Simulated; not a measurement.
C$_{2}$H$_{9}$BO$_{4}$. The species carries charge 0 and has multiplicity 1. The bonds changed during the relaxation, so this is another structure than the one it started from. The geometry is a stationary point of PBE0-D4/def2-TZVP. It is one conformer, not always the lowest.

```xyz
16

C    -1.180    0.519   -1.280
O    -0.393    0.983   -0.220
C    -1.119    1.095    0.972
B     1.526   -1.006    0.191
O     1.957   -0.415    1.347
O     2.102   -0.690   -1.007
O     0.571   -1.988    0.247
H    -1.632   -0.455   -1.046
H    -1.987    1.225   -1.520
H    -0.529    0.411   -2.148
H    -0.438    1.468    1.737
H    -1.518    0.120    1.288
H    -1.958    1.797    0.867
H     1.493   -0.755    2.115
H     2.724    0.036   -0.923
H     0.381   -2.346   -0.622
```

Question: What is the dipole moment at PBE/def2-TZVPP? (Best estimate.)

Answer: Computed: 1.32 D, with components (-1.31, 0.14, 0.00) D in this frame, pointing from negative to positive charge.

Question: And with r2SCAN, B3LYP, ωB97M-V? (Best estimate.)

Answer: Computed: r2SCAN 1.38 D, B3LYP 1.43 D, ωB97M-V 1.44 D.

Question: Give the Mulliken charges with PBE, r2SCAN, ωB97M-V in def2-TZVPP. (Estimate.)

Answer: the program gave:
| atom | PBE | r2SCAN | ωB97M-V |
| --- | --- | --- | --- |
| C1 | -0.14 | 0.00 | -0.19 |
| O2 | -0.26 | -0.33 | -0.31 |
| C3 | -0.14 | 0.00 | -0.19 |
| B4 | 0.30 | 0.45 | 0.42 |
| O5 | -0.30 | -0.36 | -0.33 |
| O6 | -0.30 | -0.36 | -0.33 |
| O7 | -0.31 | -0.37 | -0.34 |
| H8 | 0.07 | 0.04 | 0.10 |
| H9 | 0.09 | 0.05 | 0.12 |
| H10 | 0.11 | 0.07 | 0.13 |
| H11 | 0.10 | 0.06 | 0.12 |
| H12 | 0.08 | 0.05 | 0.11 |
| H13 | 0.09 | 0.05 | 0.12 |
| H14 | 0.20 | 0.21 | 0.19 |
| H15 | 0.20 | 0.21 | 0.19 |
| H16 | 0.20 | 0.21 | 0.19 |

B3LYP here is the variant with VWN-RPA as its local correlation; programs differ in this.

Wall times of runs on this molecule (16 atoms): PBE0-D4/def2-TZVPP single point, 2.8 s; B97M-V/def2-TZVPP single point, 6 s; wB97M-V/def2-TZVPP single point, 9.5 s; PBE0-D4/def2-TZVP relaxation, 35 s; PBE0-D4/def2-TZVP vibrational analysis, 3.8 min. They ran on 4 threads of Intel Xeon 6975P-C. The hosts were shared, so the times are rough. The program was a development build.
